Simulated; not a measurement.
Spin states of [Zn(OH)]+ ([OH][Zn+]). Each multiplicity (1, 3) was relaxed separately from this start (or a copy with other small noise):

```xyz
3

Zn    -0.8846    -0.7022    -0.7362
O      0.3863    -0.1311     0.3101
H      0.4984     0.8332     0.4261
```

Charge 1. Energies are electronic, without zero-point terms. Only these multiplicities were tried. The multiplicity alone is fixed; the spatial state is the one that the search reached.

**Question.** Give the order of the spin states from B3LYP (VWN5)/def2-TZVP (unrestricted).

**Answer.** Singlet < triplet. The singlet lies lowest; the triplet follows 31.1 kcal/mol above it.

```json
[
 {"state": "singlet", "ΔE (kcal/mol)": "0.0", "<S²>": "0.00", "point group": "Cs", "bonding": "same bonds", "Hessian": "minimum"},
 {"state": "triplet", "ΔE (kcal/mol)": "31.1", "<S²>": "2.00", "point group": "Cs", "bonding": "same bonds", "Hessian": "minimum"}
]
```

- singlet: distances Zn1–O2 1.771 Å.
- triplet: distances Zn1–O2 2.205 Å.
